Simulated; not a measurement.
Task: All-electron atom: Rn32+ in [Kr] 4d10 4f8. All-electron calculation, Dirac Kohn-Sham, PBE, spin-unpolarised, spherical densities, point nucleus; open shells are shared between the two j in proportion to 2j + 1. Program: a radial shooting solver on a logarithmic mesh with Libxc functionals. Some entries of the table are withheld. Estimate them.

| orbital | occ. | eigenvalue (eV) | <r> (bohr) |
|---|---|---|---|
| 1s1/2 | 2 | -99563.32 | (1) |
| 2s1/2 | 2 | -19010.26 | 0.06248 |
| 2p1/2 | 2 | -18328.38 | 0.05101 |
| 2p3/2 | 4 | -15575.47 | 0.06044 |
| 3s1/2 | 2 | -5476.854 | 0.1621 |
| 3p1/2 | 2 | -5169.826 | 0.1528 |
| 3p3/2 | 4 | -4543.460 | 0.1697 |
| 3d3/2 | 4 | -4049.020 | (2) |
| 3d5/2 | 6 | -3917.773 | (3) |
| 4s1/2 | 2 | -2063.087 | 0.3461 |
| 4p1/2 | 2 | -1927.228 | (4) |
| 4p3/2 | 4 | -1755.757 | (5) |
| 4d3/2 | 4 | (6) | 0.3686 |
| 4d5/2 | 6 | (7) | 0.3773 |
| 4f5/2 | 3.42857 | -1224.339 | 0.3567 |
| 4f7/2 | 4.57143 | -1215.229 | 0.3606 |

Result: 
(1) 1s1/2 <r> (bohr): 0.01503
(2) 3d3/2 <r> (bohr): 0.1469
(3) 3d5/2 <r> (bohr): 0.1520
(4) 4p1/2 <r> (bohr): 0.3443
(5) 4p3/2 <r> (bohr): 0.3745
(6) 4d3/2 eigenvalue (eV): -1537.244
(7) 4d5/2 eigenvalue (eV): -1503.590

Cost: the calculation behind this took 0.17 s of wall time on one thread (processor not recorded).
